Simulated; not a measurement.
Species: Pu39+. Configuration: [Kr] 4d10 4f9 (the NIST ground configuration). Calculated with a radial shooting solver on a logarithmic mesh with Libxc functionals: non-relativistic Kohn-Sham, TPSS, spin-polarised, spherical densities, point nucleus; open shells are filled with parallel spins first (spin-orbit coupling, left out, can overturn this in heavy ions); meta-GGA in the generalised Kohn-Sham scheme; relativity is left out, which matters for an element this heavy.

Unscreened Slater integrals over Kohn-Sham orbitals (eV). They are taken over the spin-up orbitals.

\begin{tabular}{lr}
integral & value \\ \hline
F0(4f,4f) & 80.423 \\
F2(4f,4f) & 42.791 \\
F4(4f,4f) & 27.972 \\
F6(4f,4f) & 20.481 \\
F0(4f,4d) & 76.237 \\
F2(4f,4d) & 37.994 \\
F4(4f,4d) & 24.631 \\
G1(4f,4d) & 38.895 \\
G3(4f,4d) & 26.817 \\
G5(4f,4d) & 19.696 \\
F0(4f,4p) & 74.939 \\
F2(4f,4p) & 37.351 \\
G2(4f,4p) & 28.492 \\
G4(4f,4p) & 21.108 \\
F0(4d,4d) & 73.858 \\
F2(4d,4d) & 37.872 \\
F4(4d,4d) & 25.749 \\
F0(4d,4p) & 72.695 \\
F2(4d,4p) & 37.419 \\
G1(4d,4p) & 45.693 \\
G3(4d,4p) & 29.464 \\
F0(4p,4p) & 71.811 \\
F2(4p,4p) & 37.690 \\
\end{tabular}

Derived for the open shells (J is the average intra-shell exchange parameter used in DFT+U). 4f: F4/F2 = 0.654, F6/F2 = 0.479, J = (286 F2 + 195 F4 + 250 F6)/6435 = 3.545 eV.

Time and hardware: the run behind this needed 0.16 s on one thread (processor not recorded).
